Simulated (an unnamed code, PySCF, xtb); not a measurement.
Energy difference R1 + R2 → P1, each structure at its B3LYP-D3(BJ)/def2-TZVP stationary point, reached from a drawn start (curvature not checked).
P1, CH8O4Si (SMILES C[Si](O)(O)O.O) (charge 0, multiplicity 1):
```xyz
14

C      1.965     0.829    -0.233
Si     0.209     0.527     0.260
O     -0.820     0.739    -0.982
O     -0.098     1.538     1.521
O     -0.025    -1.058     0.750
H      2.075     1.833    -0.646
H      2.636     0.745     0.624
H      2.282     0.111    -0.990
H     -1.480     0.037    -1.131
H     -1.016     1.767     1.690
H      0.264    -1.280     1.639
O     -2.268    -1.653    -0.824
H     -1.551    -1.799    -0.181
H     -2.172    -2.335    -1.496
```
R1, CH6O3Si (SMILES C[Si](O)(O)O) (charge 0, multiplicity 1):
```xyz
11

C      1.2323    -0.3371    -0.8631
Si    -0.2436     0.0667     0.1707
O     -1.6134    -0.4766    -0.5682
O     -0.3564     1.6982     0.3768
O     -0.1093    -0.6527     1.6477
H      1.0984     0.0235    -1.8845
H      2.1302     0.1278    -0.4523
H      1.3937    -1.4159    -0.9008
H     -2.1759    -1.0652    -0.0595
H     -1.1829     2.1118     0.1172
H     -0.1731    -0.0805     2.4159
```
R2: H2O (SMILES O), charge 0, multiplicity 1.

P less R. No zero-point or thermal terms. One arrangement of each flexible species, with no search for the lowest. No counterpoise correction.

Run with the unnamed code with Gaussian orbitals; PySCF for the D3/D4 terms; xtb for the GFN methods. All values are computed, each at the level named.

Problem. One of these levels gives -7.88 kcal/mol for the reaction energy. Which?
A) SVWN5/def2-TZVPPD
B) PBE-D3(BJ)/def2-TZVPPD
C) GFN1-xTB
D) PBE/def2-TZVPPD

Solution. C, GFN1-xTB. The others give -15.47 (SVWN5/def2-TZVPPD), -9.11 (PBE/def2-TZVPPD), -10.33 (PBE-D3(BJ)/def2-TZVPPD)
